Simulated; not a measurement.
Question: The table gives one normalised radial function P(r) = r R(r) (large component) of Rn42+ in [Kr] 4d7.75 5d0.25 (r in bohr). Method: Dirac Kohn-Sham, PBE, spin-unpolarised, spherical densities, finite nucleus; open shells are shared between the two j in proportion to 2j + 1; Fermi nuclear charge, rms radius 5.6915 fm; computed with a radial shooting solver on a logarithmic mesh with Libxc functionals.

| r | P |
|---|---|
| 0.001115 | 0.2784 |
| 0.001267 | 0.3027 |
| 0.00144 | 0.3284 |
| 0.001637 | 0.3553 |
| 0.00186 | 0.3832 |
| 0.002114 | 0.4118 |
| 0.002403 | 0.4407 |
| 0.002753 | 0.4711 |
| 0.003129 | 0.4986 |
| 0.003556 | 0.5243 |
| 0.004042 | 0.5468 |
| 0.004593 | 0.5649 |
| 0.005221 | 0.5769 |
| 0.005934 | 0.5809 |
| 0.006744 | 0.5748 |
| 0.007726 | 0.5545 |
| 0.008781 | 0.5198 |
| 0.009981 | 0.4676 |
| 0.01134 | 0.3955 |
| 0.01289 | 0.3020 |
| 0.01465 | 0.1864 |
| 0.01665 | 0.0494 |
| 0.01893 | -0.1061 |
| 0.02169 | -0.2855 |
| 0.02465 | -0.4584 |
| 0.02801 | -0.6225 |
| 0.03184 | -0.7618 |
| 0.03618 | -0.8573 |
| 0.04113 | -0.8889 |
| 0.04674 | -0.8379 |
| 0.05312 | -0.6906 |
| 0.06086 | -0.4250 |
| 0.06917 | -0.0846 |
| 0.07862 | 0.3119 |
| 0.08936 | 0.7135 |
| 0.1016 | 1.0530 |
| 0.1154 | 1.2563 |
| 0.1312 | 1.2575 |
| 0.1491 | 1.0180 |
| 0.1708 | 0.5072 |
| 0.1942 | -0.1499 |
| 0.2207 | -0.8651 |
| 0.2508 | -1.5022 |
| 0.285 | -1.9363 |
| 0.324 | -2.0903 |
| 0.3682 | -1.9611 |
| 0.4185 | -1.6186 |
| 0.4794 | -1.1487 |
| 0.5449 | -0.7261 |
| 0.6193 | -0.3986 |
| 0.7039 | -0.1874 |
| 0.8 | -0.0742 |
| 0.9093 | -0.0242 |
| 1.033 | -0.0064 |
| 1.175 | -0.0013 |
| 1.346 | -0.0002 |
| 1.529 | 0.0000 |
| 1.738 | 0.0000 |
| 1.976 | 0.0000 |

Which n and l does it have? It may be an empty orbital.

Answer: n = 4, l = 0: the number of nodes gives n - l - 1 = 3, the rise at small r points to l (this Dirac orbital starts outside the nucleus as r^gamma with gamma = sqrt((l + 1)^2 - (Z/c)^2) = 0.78; the j = 1/2 orbital of l + 1 starts with the same power, but with a smaller coefficient, and then steepens), and the extent must fit the shell. The curve is that of 4s1/2. 4s1/2: eigenvalue -2714.9 eV, 3 radial nodes at r = 0.0174, 0.0712, 0.189 bohr, <r> = 0.332 bohr, 90 % of the charge inside 0.472 bohr.

Cost: the calculation behind this took 0.19 s of wall time on one thread (processor not recorded).
